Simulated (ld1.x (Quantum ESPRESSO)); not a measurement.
PBE TM dataset for rubidium, scalar-relativistic all-electron reference.

ld1.x (Quantum ESPRESSO) 7.5 was run on this input:

```
&input
   title='Rb', zed=37., rel=1, dft='PBE', iswitch=3,
   config='[Kr] 4d-2 5s1 5p0',
   nld=3, rlderiv=2.50, eminld=-4.0, emaxld=5.0, deld=0.02
 /
 &inputp
   pseudotype=2, tm=.true., lloc=0,
   nlcc=.true., new_core_ps=.true., rcore=1.60,
   file_pseudopw='Rb.UPF', file_wfcaegen='ae.wfc', file_wfcncgen='nc.wfc', file_beta='beta', file_chi='chi'
 /
3
4P  2  1   6.00   0.00  2.20  2.20  0.0
4D  3  2  -2.00   0.25  2.30  2.30  0.0
4S  1  0   2.00   0.00  1.60  1.60  0.0
 &test
   configts(1)='4s2 4p6 5s1 5p0'
 /
```

Command:

```bash
ld1.x < Rb.in > Rb.out
```

The program printed (shortened: banner, matrices, multipoles, cross overlaps and the repeated all-electron block are left out):

```
Program LD1 v.7.5
     --------------------------- All-electron run ----------------------------

     Rb
     scalar relativistic calculation

     atomic number is 37.00
     dft =PBE   lsd =0 sic =0 latt =0  beta=0.20 tr2=1.0E-14
     Exchange-correlation= PBE
                           (   1   4   3   4   0   0   0)
     mesh =1219 r(mesh) = 100.89517 a.u. xmin = -7.00 dx = 0.01250
     1 Ry =  13.60569312 eV, c = 137.03599908

     n l     nl                  e(Ry)          e(Ha)          e(eV)
     1 0     1S 1( 2.00)     -1104.9653      -552.4827    -15033.8190
     2 0     2S 1( 2.00)      -147.6027       -73.8014     -2008.2376
     2 1     2P 1( 6.00)      -130.8456       -65.4228     -1780.2446
     3 0     3S 1( 2.00)       -21.9027       -10.9513      -298.0010
     3 1     3P 1( 6.00)       -16.5281        -8.2640      -224.8757
     4 0     4S 1( 2.00)        -2.3441        -1.1720       -31.8931
     4 1     4P 1( 6.00)        -1.1733        -0.5867       -15.9639
     3 2     3D 1(10.00)        -7.6412        -3.8206      -103.9637
     5 0     5S 1( 1.00)        -0.1640        -0.0820        -2.2314
     5 1     5P 1( 0.00)        -0.0550        -0.0275        -0.7488

     final scf error:  3.4E-15 reached in  35 iterations

     Etot =   -5962.397269 Ry,   -2981.198635 Ha,  -81122.547526 eV

     Ekin =    6106.474080 Ry,    3053.237040 Ha,   83082.812402 eV
     Encl =  -14369.272565 Ry,   -7184.636283 Ha, -195503.912926 eV
     Eh   =    2501.730071 Ry,    1250.865036 Ha,   34037.771627 eV
     Exc  =    -201.328856 Ry,    -100.664428 Ha,   -2739.218628 eV

     normalization and overlap integrals

     s(1S/1S) =  1.000000  <r> =   0.0403  <r2> =    0.0022  r(max) =   0.0264
     s(2S/2S) =  1.000000  <r> =   0.1778  <r2> =    0.0373  r(max) =   0.1498
     s(2P/2P) =  1.000000  <r> =   0.1551  <r2> =    0.0294  r(max) =   0.1196
     s(3S/3S) =  1.000000  <r> =   0.5106  <r2> =    0.2994  r(max) =   0.4500
     s(3P/3P) =  1.000000  <r> =   0.5188  <r2> =    0.3145  r(max) =   0.4444
     s(4S/4S) =  1.000000  <r> =   1.4556  <r2> =    2.4173  r(max) =   1.2543
     s(4P/4P) =  1.000000  <r> =   1.7265  <r2> =    3.4651  r(max) =   1.4213
     s(3D/3D) =  1.000000  <r> =   0.5253  <r2> =    0.3382  r(max) =   0.3922
     s(5S/5S) =  1.000000  <r> =   5.2464  <r2> =   31.6785  r(max) =   4.3780
     s(5P/5P) =  1.000000  <r> =   7.6044  <r2> =   66.9191  r(max) =   6.2126

     ------------------------ End of All-electron run ------------------------

     --------------------- Generating NC pseudopotential ---------------------

      Generating local pot.: lloc=0, matching radius rcloc =   1.6000

      Computing core charge for nlcc:

       r > 1.61 : true rho core
      Core charge pseudized with two Bessel functions
      Integrated core pseudo-charge :   2.39

      Wfc   4P  rcut= 2.201  Using Troullier-Martins method

      Wfc   4D  rcut= 2.314  Using Troullier-Martins method

     ------------------- End of pseudopotential generation -------------------

     Computing logarithmic derivative in   2.51017
     Computing logarithmic derivative in   2.51017
     Computing the partial wave expansion
       no projector for channel:   0
     R is outside the sphere for l=    1 j= 0.00
     R is outside the sphere for l=    2 j= 0.00

     ---------------------- Testing the pseudopotential ----------------------

     Rb
     scalar relativistic calculation

     atomic number is 37.00   valence charge is  9.00
     dft =PBE   lsd =0 sic =0 latt =0  beta=0.20 tr2=1.0E-14
     mesh =1219 r(mesh) = 100.89517 xmin = -7.00 dx = 0.01250

     n l     nl             e AE (Ry)        e PS (Ry)    De AE-PS (Ry)
     1 0     4S   1( 2.00)       -2.34410       -2.34411        0.00002
     2 1     4P   1( 6.00)       -1.17332       -1.17332        0.00000
     2 0     5S   1( 1.00)       -0.16400       -0.16586        0.00186
     3 1     5P   1( 0.00)       -0.05503       -0.05804        0.00301

     eps = 5.3E-15  iter = 19

     Etot =   -5962.397269 Ry,   -2981.198635 Ha,  -81122.547526 eV
     Etotps =   -50.236421 Ry,     -25.118210 Ha,    -683.501322 eV

     Ekin =      14.195326 Ry,       7.097663 Ha,     193.137250 eV
     Encl =     -92.768697 Ry,     -46.384348 Ha,   -1262.182419 eV
     Ehrt =      38.620918 Ry,      19.310459 Ha,     525.464356 eV
     Ecxc =      -9.693486 Ry,      -4.846743 Ha,    -131.886592 eV
     (Ecc =      -1.562983 Ry,      -0.781491 Ha,     -21.265461 eV)
     Epseu=      -0.590482 Ry,      -0.295241 Ha,      -8.033917 eV

     ---------------------- End of pseudopotential test ----------------------
```

ld1.x takes every shell without a wave as core, so the model core holds the 5s electrons as well and exchange and correlation see them twice. This cancels in the reference configuration, but the file is broken for other ones, and its errors say nothing about a proper core correction.

Generation and configuration tests took about 2.1 s on one core of a shared server CPU.
